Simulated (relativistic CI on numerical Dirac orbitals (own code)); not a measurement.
## One change at a time: Lr XLVIII

Base calculation: Dirac-Coulomb-Breit CI, separate exchange-only KLI orbitals for each configuration, QED by a radiative potential, unscaled Slater integrals.

CI space (outside the closed core [Ar] 3d10): 4s2 4p6 4d10 4f10, 4s2 4p6 4d9 4f11, 4s2 4p6 4d10 4f9 5s, 4s2 4p6 4d8 4f12, 4s2 4p5 4d10 4f11, 4s2 4p6 4d10 4f8 5s2, 4s2 4p6 4d10 4f9 5p, 4s2 4p6 4d10 4f8 5s 5p, 4s2 4p6 4d9 4f10 5s, 4s2 4p4 4d10 4f12, 4s 4p6 4d10 4f11, 4s2 4p5 4d9 4f12, 4p6 4d10 4f12, 4s 4p6 4d9 4f12, 4p6 4d10 4f11 5s, 4p6 4d10 4f11 5p, 4p6 4d10 4f10 5s2. Levels of other configurations are missing.

Variants: (1) only the first configuration. Shifts of the energy above 4s2 4p6 4d10 4f10 5I_8, in cm⁻¹, for the lowest level and the first level of each name with at least 55 % of one term (blank where a level changes its place among those of its configuration and J or its character, or is not in the variant):

```tsv
Level	Base	Δ(1)
4s2 4p6 4d10 4f10 5I_8	0	0
4s2 4p6 4d10 4f10 5I_7	181803	-161
4s2 4p6 4d10 4f10 3L_9	252512	-1440
4s2 4p6 4d10 4f10 3M_10	281413	-2423
4s2 4p6 4d10 4f10 3F_2	354878	+7821
4s2 4p6 4d10 4f10 5I_6	389563	+1227
4s2 4p6 4d10 4f10 5F_2	434277	+4261
4s2 4p6 4d10 4f10 3M_9	461854	-2071
4s2 4p6 4d10 4f10 5G_4	462407	+4417
```

At this charge energies of transitions that change n are usually good to better than 1 %, and those within a shell (Δn = 0) to a few per cent.

Ionisation energy from the two ground configurations alone: base 2491 eV. The NIST ASD value (theoretical) is 2380 eV. The gap of more than 2 % comes from missing correlation, or from a tabulated value that is itself an estimate.

LS names give the leading component of a level, which can be under half, so a name can repeat, a term be missing and a line seem to break the LS rules.

Of two timed runs behind this, the shorter needed 0.08 s of wall time and the longer 12 s, on one thread (processor not recorded).
